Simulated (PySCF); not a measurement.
Order these species by their calculated properties.

Species are written as SMILES; each is one conformer at its optimised geometry, gas phase, non-relativistic unless stated. Electronic properties by PySCF.

The conformers computed, where there is a choice (atom-mapped SMILES and torsion angles):
- `[F:1][C:2]([F:3])([F:4])[O:5][C:6]1([CH2:7][Cl:8])[CH2:9][CH2:10]1`: F1–C2–O5–C6 -75°, C2–O5–C6–C7 71°, O5–C6–C7–Cl8 67°
- `[NH2:1][CH2:2][CH2:3][Si:4]([SiH3:5])([SiH3:6])[CH2:7][F:8]`: N1–C2–C3–Si4 58°, C2–C3–Si4–Si5 84°, C3–Si4–C7–F8 -66°, H–N1–C2–C3 69°, H–N1–C2–C3 -171°
- `[CH:1]#[C:2]/[C:3]([CH2:4][CH2:5][F:6])=[C:7](\[CH3:8])[CH2:9][Cl:10]`: C2–C3–C4–C5 -83°, C3–C4–C5–F6 -68°, C3–C7–C9–Cl10 82°
- `[CH2:1]=[CH:2][P@@:3]1(=[O:4])[CH2:5][CH2:6][C@H:7]1[CH3:8]`: C1–C2–P3–O4 4°
- `[CH2:1]=[CH:2][P@H:3](=[O:4])[CH:5]1[CH2:6][CH2:7][CH2:8]1`: C1–C2–P3–O4 4°, C2–P3–C5–C6 179°
- `[CH3:1][C@@:2]([C:3]#[N:4])([CH:5]=[O:6])[SiH:7]([SiH3:8])[SiH3:9]`: C1–C2–C5–O6 178°, C1–C2–Si7–Si8 53°
- `[CH3:1][C@H:2]([CH2:3][C:4](=[O:5])[F:6])[C:7]([F:8])([F:9])[F:10]`: C1–C2–C3–C4 65°, C2–C3–C4–O5 -129°, C1–C2–C7–F8 61°
- `[CH3:1][CH2:2][C@H:3]([CH3:4])[CH:5]([C:6]#[N:7])[C:8]#[N:9]`: C1–C2–C3–C4 -175°, C2–C3–C5–C6 61°
- `[CH3:1]/[C:2](=[N:3]/[SiH3:4])[C@@H:5]([CH3:6])[O:7][CH:8]=[O:9]`: C1–C2–C5–C6 100°, C2–C5–O7–C8 66°, C5–O7–C8–O9 2°

The conformers of `COC1=C(C)CPC1` and `COC1=CCCP1C` aren't listed.

**Question.** Rank by smallest rotational constant, highest first (GFN2-xTB).
A. `C=C[P@]1(CC[C@H]1C)=O`
B. `FC(F)(F)OC1(CCl)CC1`
C. `C#C/C(CCF)=C(\C)CCl`
D. `C=C[P@H](=O)C1CCC1`
E. `NCC[Si](CF)([SiH3])[SiH3]`

**Answer.** A (1.263 GHz), D (1.102 GHz), E (0.729 GHz), B (0.671 GHz), C (0.612 GHz).

**Question.** Give the two extremes of that set in cm⁻¹.

**Answer.** `C#C/C(CCF)=C(\C)CCl`: 0.0204 cm⁻¹; `C=C[P@@]1(=O)CC[C@H]1C`: 0.0421 cm⁻¹.

**Question.** Rank by dipole moment, lowest first (PBE0/pcSseg-1 at GFN2-xTB geometries).
A. `FC(F)(F)OC1(CCl)CC1`
B. `C(#C)/C(CCF)=C(/CCl)C`
C. `C[C@@](C#N)(C=O)[SiH]([SiH3])[SiH3]`
D. `C=C[P@@]1(=O)CC[C@H]1C`
E. `C[C@@H](CC)C(C#N)C#N`
F. `C/C(=N/[SiH3])[C@@H](C)OC=O`
G. `FC(=O)C[C@@H](C)C(F)(F)F`

**Answer.** G (0.94 D), B (1.85 D), F (2.78 D), A (3.47 D), D (3.79 D), C (4.46 D), E (4.76 D).

**Question.** Give the two extremes of that set in atomic units.

**Answer.** `C[C@H](CC(=O)F)C(F)(F)F`: 0.37 au; `CC[C@H](C)C(C#N)C#N`: 1.87 au.

**Question.** Rank by HOMO–LUMO gap, lowest first (PBE0/pcSseg-1 at GFN2-xTB geometries).
A. `C1C(=C(C)CP1)OC`
B. `C[C@H](CC(=O)F)C(F)(F)F`
C. `CC[C@H](C)C(C#N)C#N`
D. `C[C@@](C#N)(C=O)[SiH]([SiH3])[SiH3]`
E. `COC1=CCCP1C`
F. `C#C/C(CCF)=C(\C)CCl`
G. `FC(F)(F)OC1(CCl)CC1`
H. `C/C(=N/[SiH3])[C@@H](C)OC=O`

**Answer.** F (5.66 eV), D (6.10 eV), H (6.24 eV), A (6.64 eV), E (6.77 eV), B (8.52 eV), G (9.17 eV), C (9.39 eV).

**Question.** Give the two extremes of that set in kcal/mol.

**Answer.** `C#C/C(CCF)=C(\C)CCl`: 130 kcal/mol; `CC[C@H](C)C(C#N)C#N`: 217 kcal/mol.

**Question.** Rank by HOMO energy, highest first (PBE0/pcSseg-1 at GFN2-xTB geometries).
A. `FC(F)(F)OC1(CCl)CC1`
B. `NCC[Si]([SiH3])([SiH3])CF`
C. `C=C[P@@]1(=O)CC[C@H]1C`
D. `C=C[P@H](=O)C1CCC1`
E. `N#C[C@]([SiH]([SiH3])[SiH3])(C)C=O`
F. `[C@@H](C)(C(C#N)C#N)CC`
G. `COC1=CCCP1C`
H. `COC1=C(C)CPC1`

**Answer.** H (-5.89 eV), G (-6.18 eV), B (-7.15 eV), C (-7.41 eV), D (-7.60 eV), E (-8.03 eV), A (-8.61 eV), F (-9.61 eV).

Timing: 11 timed runs behind this (PBE0/pcSseg-1 NMR shielding; inputs of 16 to 22 atoms) needed 27 s to 1.9 min of wall time each (median 41 s), on one thread of various Arm Neoverse and Intel Xeon processors (where recorded). Some hosts were shared with other jobs.
